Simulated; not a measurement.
Species: Ac2+. Configuration: [Xe] 4f14 5d10 6s1 6p6 7s1 6d1 (not the ground configuration). Calculated with a radial shooting solver on a logarithmic mesh with Libxc functionals: scalar-relativistic Kohn-Sham, BP86, spin-unpolarised, spherical densities, finite nucleus; Fermi nuclear charge, rms radius 5.6697 fm.

Unscreened Slater integrals over Kohn-Sham orbitals (hartree).

F0(7s,7s): 0.25188
F0(7s,6d): 0.27779
G2(7s,6d): 0.10098
F0(7s,6p): 0.30194
G1(7s,6p): 0.033503
F0(7s,6s): 0.31020
G0(7s,6s): 0.015557
F0(6d,6d): 0.32549
F2(6d,6d): 0.17529
F4(6d,6d): 0.11798
F0(6d,6p): 0.37493
F2(6d,6p): 0.18012
G1(6d,6p): 0.19290
G3(6d,6p): 0.12212
F0(6d,6s): 0.39065
G2(6d,6s): 0.095642
F0(6p,6p): 0.47198
F2(6p,6p): 0.25906
F0(6p,6s): 0.51219
G1(6p,6s): 0.32293
F0(6s,6s): 0.57057

Derived for the open shells (J is the average intra-shell exchange parameter used in DFT+U). 6d: Racah B = F2/49 - 5 F4/441 = 0.002240 hartree, C = 35 F4/441 = 0.009364 hartree, C/B = 4.18, F4/F2 = 0.673, J = (F2 + F4)/14 = 0.02095 hartree.

The calculation behind this took 0.17 s (wall time) on one thread (processor not recorded).
